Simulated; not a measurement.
Relaxation of a periodic cell of 17 atoms, Si16F (host Si, host structure diamond, interstitial F), to a largest force component of 0.08 eV/Å in at most 25 steps.

Method: DFT PBE, scalar-relativistic, plane waves, PAW. Settings: accuracy low, PAW set soft_1, cutoff 420 eV, k mesh 2x2x2, fermi-dirac smearing 0.05 eV, spin collinear.

```xyz
17
Lattice="0.0000 5.4300 5.4300 5.4300 0.0000 5.4300 5.4300 5.4300 0.0000" Properties=species:S:1:pos:R:3
Si 0.000 0.000 0.000
Si 1.357 1.357 1.357
Si 2.715 2.715 0.000
Si 4.072 4.072 1.357
Si 2.715 0.000 2.715
Si 4.072 1.357 4.072
Si 5.430 2.715 2.715
Si 6.787 4.072 4.072
Si 0.000 2.715 2.715
Si 1.357 4.072 4.072
Si 2.715 5.430 2.715
Si 4.072 6.787 4.072
Si 2.715 2.715 5.430
Si 4.072 4.072 6.787
Si 5.430 5.430 5.430
Si 6.787 6.787 6.787
F 5.411 5.392 2.694
```

Problem. Where does it end, and by what steps?

Solution. The run converged. The force dipped under the threshold on the way, but the program's further checks kept it going. Limits of this set-up: coarse k mesh, low accuracy level. After 10 steps the energy has fallen by 0.070 eV; Si4 moved furthest, 0.23 Å. Joined: Si4–F17 (2.31 → 1.90 Å).

```
step  energy less start (eV)  largest force component (eV/Å)  accepted
   0                  0.0000                           0.306       yes
   1                 -0.0212                           0.077       yes
   2                 -0.0225                           0.028       yes
   3                 -0.0230                           0.034       yes
   4                 -0.0237                           0.038       yes
   5                 -0.0314                           0.076       yes
   6                 -0.0338                           0.078       yes
   7                 -0.0522                           0.183       yes
   8                  0.0752                           1.043        no
   9                 -0.0659                           0.095       yes
  10                 -0.0700                           0.027       yes
```

```xyz
17
Lattice="0.0000 5.4300 5.4300 5.4300 0.0000 5.4300 5.4300 5.4300 0.0000" Properties=species:S:1:pos:R:3
Si 0.022 0.022 -0.070
Si 1.393 1.392 1.320
Si 2.795 2.796 0.080
Si 4.208 4.206 1.493
Si 2.701 -0.013 2.703
Si 4.055 1.332 4.048
Si 5.453 2.642 2.738
Si 6.821 4.035 4.106
Si -0.012 2.700 2.702
Si 1.333 4.055 4.048
Si 2.645 5.452 2.737
Si 4.035 6.822 4.108
Si 2.707 2.706 5.422
Si 4.068 4.067 6.783
Si 5.418 5.417 5.416
Si 6.763 6.762 6.770
F 5.305 5.300 2.590
```

Whether the end is a true minimum wasn't checked by a vibrational analysis.

The run took 2.7 min on 1 thread of Intel(R) Xeon(R) Platinum 8259CL CPU @ 2.50GHz (Skylake/Cascade Lake), with other jobs on the host, peak memory 0.73 GiB.
